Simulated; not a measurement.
Results of a calculation; reference values are marked as such.
These are the eigenvalues of the occupied orbitals of an atom or ion with whole-number occupations (hartree). Level of theory: scalar-relativistic Kohn-Sham, PBE, spin-polarised, spherical densities, finite nucleus; Fermi nuclear charge, rms radius of each element as measured or else 0.836 A^(1/3) + 0.57 fm (a radial shooting solver on a logarithmic mesh with Libxc functionals).

1s: -5941.727
2s: -1174.254
2p: -920.8185
3s: -310.0941
3p: -241.7268
3d: -194.2998
4s: -86.45428
4p: -64.25826
4d: -46.18074
4f: -28.50355
5s: -22.20590
5p: -14.97777
5d: -8.62823
6s: -5.03497
6p: -3.26736
5f: -2.82291

Which element is it, and in what charge state? The configuration may be excited. Open shells, if any, are filled with parallel spins first.

Answer. Z = 105, dubnium, charge +5: Db5+ in [Rn] 5f14. The list shows which subshells hold electrons but not how many an open one holds; the 1s level, -5941.7 hartree, gives Z - s = 109.0 by -(Z - s)^2/2, which with screening and relativity narrows Z to a few neighbours, and the depths of the outer levels then fix element, charge and occupations together.

Cost: the calculation behind this took 0.36 s (wall time) on one thread (processor not recorded).
